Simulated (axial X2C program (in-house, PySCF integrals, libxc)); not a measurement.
# Levels of HsC⁻ by electron attachment to HsC (EOM-EA-CCSD)

Calculated with an axial X2C code built on PySCF integrals: two-component X2C with atomic mean-field Coulomb and Gaunt terms, Gaussian nuclei, basis Hs dyall-acv3z, C dyall-av3z with contracted cores.

R = 1.596 Å (0.920 times 1.735 Å, the PBE0 minimum at charge 0 for the lowest determinant).

Levels of HsC⁻ obtained by attaching an electron to HsC:

| Ω | binding energy (eV) | above lowest (cm⁻¹) | attached spinor | one-particle weight |
| --- | --- | --- | --- | --- |
| 5/2 | 0.958 | 0 | 91% Hs dδ | 0.91 |
| 1/2 | 0.743 | 1735 | 51% Hs pπ, 19% C pπ, 12% Hs dπ | 0.95 |
| 3/2 | -0.126 | 8742 | 79% Hs pπ, 14% C pπ | 0.98 |
| 1/2 | -0.225 | 9546 | 71% Hs pσ, 16% Hs sσ, 8% Hs pπ | 0.99 |
| 1/2 | -0.350 | 10549 | 86% Hs pπ, 12% Hs pσ | 1.00 |
| 3/2 | -0.585 | 12448 | 77% Hs pπ, 14% C pπ, 7% Hs dπ | 0.97 |
| 1/2 | -0.592 | 12505 | 53% Hs sσ, 32% Hs pσ, 7% Hs pπ | 0.99 |
| 1/2 | -1.267 | 17950 | 30% Hs pσ, 26% Hs dσ, 20% Hs sσ | 0.99 |

**Question.** What is the splitting of the first π pair in the table, and is it regular or inverted?

**Answer.** E(3/2) − E(1/2) = 8742 − 1735 = 7007 cm⁻¹ at EOM-EA-CCSD: regular, Ω = 1/2 lower. Splittings at this level can be off by ten to twenty per cent.

Negative binding energies belong to unbound states, resonances or levels that the basis set holds; within some tenths of an eV of zero the sign is not settled.

This point took 37 s on 1 thread of Arm Neoverse N1 (shared host).

Reference electrons by ω block (each with its −ω partner): 1/2: 31, 3/2: 17, 5/2: 7, 7/2: 2. 12 electrons of HsC correlated (inner shells frozen), 92 natural virtual spinors (a truncated set); levels can be off by some tenths of an eV. Roots sought by Ω: (1/2: 5, 3/2: 4, 5/2: 2, 7/2: 1); rows need 60 % one-particle weight and stop where some Ω has no more roots. Missing are any skipped roots, higher Ω and states of a further excitation; these come out far too high here and may in truth be low or lowest. T1 of the reference 0.031 (Lee–Taylor). Number of frozen shells: Hs 6 s, 5 p, 3 d, 2 f; C 1 s. Large amplitudes in the reference (orbital relaxation or multireference character) lower the reliability.
